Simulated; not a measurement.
Reactions of `[CH3][Hf]([Cl])([Cl])[Cl]`.

Computed with an electronic-structure code on PBE0-D4/def2-TZVP structures; ΔE is electronic, products minus reactants. CCSD(T)/CBS is the MP2 limit (def2-TZVPP, def2-QZVPP) plus CCSD(T) − MP2 in def2-TZVPP, frozen cores. This one scheme is used for every species. DFT in def2-TZVPP. Elements past krypton have def2 core potentials. For Hf, Se, Te outer-core shells are correlated without core-valence functions, which leaves a few kJ/mol of doubt a bond. Scalar relativity is left out up to krypton. One conformer a species, not always the lowest.

| reaction | CCSD(T)/CBS(def2) (kJ/mol) |
| --- | --- |
| `[CH3][Hf]([Cl])([Cl])[Cl]` + H₂S → `[SH][Hf]([Cl])([Cl])[Cl]` + CH₄ | -132 |
| `[CH3][Hf]([Cl])([Cl])[Cl]` + HCl → `[Cl][Hf]([Cl])([Cl])[Cl]` + CH₄ | ? |
| `[CH3][Hf]([Cl])([Cl])[Cl]` + `O[SiH3]` → `[SiH3][O][Hf]([Cl])([Cl])[Cl]` + CH₄ | ? |
| `[CH3][Hf]([Cl])([Cl])[Cl]` + `C=CC[TeH]` → `C=CC[Te][Hf]([Cl])([Cl])[Cl]` + CH₄ | -169 |
| `[CH3][Hf]([Cl])([Cl])[Cl]` + `C[SeH]` → `C[Se][Hf]([Cl])([Cl])[Cl]` + CH₄ | -142 |
| `[CH3][Hf]([Cl])([Cl])[Cl]` + NH₃ → `[NH2][Hf]([Cl])([Cl])[Cl]` + CH₄ | -112 |

**Question.** Fill in the missing values. (An estimate is asked.)

**Answer.** The program gave: `[CH3][Hf]([Cl])([Cl])[Cl]` + HCl → `[Cl][Hf]([Cl])([Cl])[Cl]` + CH₄: -198.7 kJ/mol; `[CH3][Hf]([Cl])([Cl])[Cl]` + `O[SiH3]` → `[SiH3][O][Hf]([Cl])([Cl])[Cl]` + CH₄: -208.5 kJ/mol.

Largest T1 diagnostic: 0.014, for `[SH][Hf]([Cl])([Cl])[Cl]`.

Wall-clock times of runs on species here (2 to 13 atoms): PBE0-D4/def2-TZVPP single point (14 runs), 0.2 to 67 s each on 2 to 4 threads, plus one NVIDIA H100 GPU for 2 of the runs; PBE0-D4/def2-TZVP vibrational analysis (13 runs), 1.5 s to 4.4 min each on 2 to 4 threads, plus one NVIDIA H100 GPU for 2 of the runs. They ran on various AMD EPYC, Arm Neoverse and Intel Xeon processors (where recorded). Some hosts and some GPUs were shared with other jobs. The program was a development build.
